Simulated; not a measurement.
Calculated with an electronic-structure code (gas phase, PBE0-D4/def2-TZVP geometries, no zero-point term in ΔE). CBS: MP2 limit from def2 TZ/QZ plus the TZ coupled-cluster correction, frozen cores. DFT in def2-TZVPP. B3LYP here is the variant with VWN-RPA as its local correlation; programs differ in this. Each species was taken in one conformer, which may not be the lowest.

Reaction (isomerisation): `NC1=C[SiH2]1` → `NC#C[SiH3]`

`NC1=C[SiH2]1`:

```xyz
9

N    -1.065    1.202    0.524
C    -0.178    0.249    0.174
C     0.825   -0.451    0.732
Si    0.641   -0.858   -1.003
H    -1.205    1.418    1.497
H    -1.830    1.406   -0.092
H     1.285   -0.525    1.708
H    -0.018   -2.103   -1.479
H     1.545   -0.336   -2.062
```

`NC#C[SiH3]`:

Cartesian coordinates in Å:
```
N 0.886 -1.624 -1.587
C 0.404 -0.737 -0.715
C -0.013 0.042 0.116
Si -0.638 1.203 1.349
H 0.207 -2.205 -2.054
H 1.620 -1.296 -2.197
H -2.124 1.210 1.320
H -0.145 2.572 1.048
H -0.196 0.836 2.720
```

**Question.** Is it downhill or uphill in electronic energy at CCSD(T)/CBS, and by how much? (Best estimate.)

**Answer.** The program gave: Downhill: ΔE = -0.12 eV.

**Question.** What do these levels give: PBE-D4, revPBE-D4, B3LYP-D4, BHLYP-D4, ωB97M-V, revPBE, r2SCANh, BHLYP, RPA@PBE/def2-TZVPP, CCSD(T)/def2-TZVPP, HF/def2-QZVPP, MP2/CBS(def2)? (Best estimate.)

**Answer.** The program gave: PBE-D4 0.09, revPBE-D4 0.07, B3LYP-D4 -0.15, BHLYP-D4 -0.16, ωB97M-V -0.03, revPBE 0.00, r2SCANh 0.03, BHLYP -0.19, RPA@PBE/def2-TZVPP -0.14, CCSD(T)/def2-TZVPP -0.15, HF/def2-QZVPP -0.40, MP2/CBS(def2) -0.11 eV.

**Question.** What do rigid-rotor, harmonic-oscillator terms from PBE0-D4/def2-TZVP frequencies (298.15 K, 1 bar) make of the CCSD(T)/CBS value? (Estimate.)

**Answer.** The calculation gave: ΔZPE = -0.10 eV, ΔH = -0.18 eV, ΔS = 38 J/(mol·K), ΔG = -0.30 eV. Modes under 50 cm⁻¹ make the entropy rough.

Largest T1 diagnostic among the species: 0.013.

Leaving LDA and LC-ωPBE aside and taking each functional with its dispersion term where it has one, the values, not all of them listed here, spread over 0.29 eV, from B2PLYP to PBE0-D4. LDA lies +0.20 eV from PBE without D4. In def2-TZVPP, CCSD(T) changes the Hartree–Fock value by +0.26 eV (the triples alone add +0.03 eV) and MP2 changes it by +0.26 eV. From BLYP to BHLYP (50 % exact exchange), in def2-TZVPP and without D4, ΔE moves by +0.04 eV.

Wall-clock times of runs on species here (9 atoms): revPBE-D4/def2-TZVPP single point (2 runs), 2.2 s each; PBE-D4/def2-TZVPP single point (2 runs), 2.8 s each; BHLYP-D4/def2-TZVPP single point (2 runs), 3.1 s each; wB97M-V/def2-TZVPP single point (2 runs), 12 s each; PBE0-D4/def2-TZVP relaxation (2 runs), 18 to 26 s each; PBE0-D4/def2-TZVP vibrational analysis (2 runs), 2 min each. They ran on 2 threads of Arm Neoverse V1. The hosts were shared, so the times are rough. The program was a development build.
